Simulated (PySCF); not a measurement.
# Two-component Hartree-Fock for Md⁵⁷⁺ (mendelevium, charge +57)

Start: [Kr] 4d8; 4d3/2 filled at m_j = -3/2, -1/2, +1/2, +3/2; 4d5/2 filled at m_j = -1/2, +1/2, +3/2, +5/2. Calculated with PySCF 2.14 in an uncontracted even-tempered set (16 s from 9.6 bohr⁻², ratio 2.8; 14 p from 12 bohr⁻², ratio 2.8; 9 d from 12 bohr⁻², ratio 2.8; 3 f from 51 bohr⁻², ratio 3): generalised Hartree-Fock with the X2C-1e Hamiltonian and a Gaussian nucleus; one run each with spin-orbit coupling (SO) switched off, then screened by Boettger's factors.

| spinor shell | electrons | ε, spin-free (eV) | ε, screened SO (eV) | weight of nominal j (screened SO) | rms radius, screened SO (bohr) |
| --- | --- | --- | --- | --- | --- |
| 1s1/2 | 2 | -149633.3 | -149485.2 | 1.000 | 0.0131 |
| 2s1/2 | 2 | -31708.6 | -31660.2 | 1.000 | 0.0534 |
| 2p1/2 | 2 | -26082.3 | -30714.8 | 1.000 | 0.0443 |
| 2p3/2 | 4 | -26082.3 | -24563.0 | 1.000 | 0.0551 |
| 3s1/2 | 2 | -10550.6 | -10533.9 | 1.000 | 0.136 |
| 3p1/2 | 2 | -8990.3 | -10107.5 | 1.000 | 0.128 |
| 3p3/2 | 4 | -8990.3 | -8607.1 | 1.000 | 0.149 |
| 3d3/2 | 4 | -7806.0 | -7974.8 | 1.000 | 0.128 |
| 3d5/2 | 6 | -7806.0 | -7683.1 | 1.000 | 0.133 |
| 4s1/2 | 2 | -4741.7 | -4735.6 | 1.000 | 0.282 |
| 4p1/2 | 2 | -4177.0 | -4550.9 | 1.000 | 0.277 |
| 4p3/2 | 4 | -4177.0 | -4045.9 | 1.000 | 0.315 |
| 4d3/2 | 4 | -3719.4 | -3773.4 | 0.999 | 0.295 |
| 4d5/2 | 4 | -3719.4 | -3678.5 | 0.999 | 0.304 |

| quantity | spin-free | screened SO |
| --- | --- | --- |
| E (hartree) | -33131.80283 | -33300.51866 |
| M_J | 4 | 4 |
| ⟨J²⟩ | 20.000 | 20.000 |
| ⟨L²⟩ | 12.000 | 13.694 |
| ⟨S²⟩ | 2.000 | 2.037 |

Each row is a mean over spinors that exchange with the open shell spreads, by up to 29.527 eV (4p3/2).

Breit and QED terms are absent; they matter most for the inner s and p1/2 levels.

Densities and radii are taken from the X2C orbitals without a picture-change correction, which distorts them close to the nucleus.

Without spin-orbit coupling the j labels of p, d and f shells carry no meaning; the spin-free column gives the mean over the occupied spinors of each nl shell.

Run times: of two timed runs behind this, the shorter took 7.5 s of wall time and the longer 15 s, on one thread of AMD EPYC 7R13. The hosts were shared with other jobs, which can slow a run. Work shared with other runs, such as the integrals, isn't counted.
